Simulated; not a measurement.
Question: Coulomb parameter of the 4d shell of the ruthenium ion Ru3+ in the model configuration [Kr] 4d4 5s1, as a second difference U = [E(n + 0.5) + E(n - 0.5) - 2 E(n)] / (0.5)^2 with all orbitals relaxed. "Bare": the charge of the atom changes with n. "Screened": the 5s shell takes up the change at fixed total charge, which measures U(4d,4d) + U(5s,5s) - 2 U(4d,5s). All-electron calculation, scalar-relativistic Kohn-Sham, BLYP, spin-unpolarised, spherical densities, finite nucleus; Fermi nuclear charge, rms radius 4.4809 fm. Program: a radial shooting solver on a logarithmic mesh with Libxc functionals. Estimate both.

Answer: U(bare) = 14.246 eV, U(screened by 5s) = 2.112 eV, against the Slater integral F0(4d,4d) = 17.568 eV with frozen orbitals.

Run times: 5 timed runs behind this took 0.1 to 0.11 s of wall time each (median 0.1 s), on one thread (processor not recorded).
